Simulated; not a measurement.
Consider the substitution at a C–Se bond: `BC(C)[SeH]` + `C=C=N` → `BC(C)N=C=C` + H₂Se.

Gas-phase electronic energies from the program, PBE0-D4/def2-TZVP geometries. CBS: MP2 limit from def2 TZ/QZ plus the TZ coupled-cluster correction, frozen cores. This one scheme is used for every species. Functionals use def2-TZVPP. For Se outer-core shells are correlated without core-valence functions, which leaves a few kJ/mol of doubt a bond. Scalar relativity is left out up to krypton. Each species was taken in one conformer, which may not be the lowest.

```tsv
level	ΔE (kJ/mol)
ωB97X-V	12.2
ωB97M-V	14.8
```

(1) What does CCSD(T)/CBS give? (Estimate.)

Largest T1 diagnostic among the species: 0.015.

## Answers

(1) The program gave: +15.8 kJ/mol. The listed levels differ from it by -3.6, -1.0 kJ/mol.

In def2-TZVPP, CCSD(T) changes the Hartree–Fock value by +7.0 kJ/mol (the triples alone add +0.5 kJ/mol) and MP2 changes it by +8.5 kJ/mol.

CCSD(T)/CBS has its own doubt, a few kJ/mol and more with outer-core shells, so smaller differences from it don't rank the levels.

Wall-clock times of runs on species here (3 to 14 atoms): PBE0-D4/def2-TZVPP single point (4 runs), 0.56 to 3.3 s each; CCSD(T)/def2-TZVPP single point (4 runs), 1.4 s to 14 min each. They ran on 2 to 4 threads of AMD EPYC 7R13 or Arm Neoverse V2. The hosts were shared with other jobs. The program was a development build.
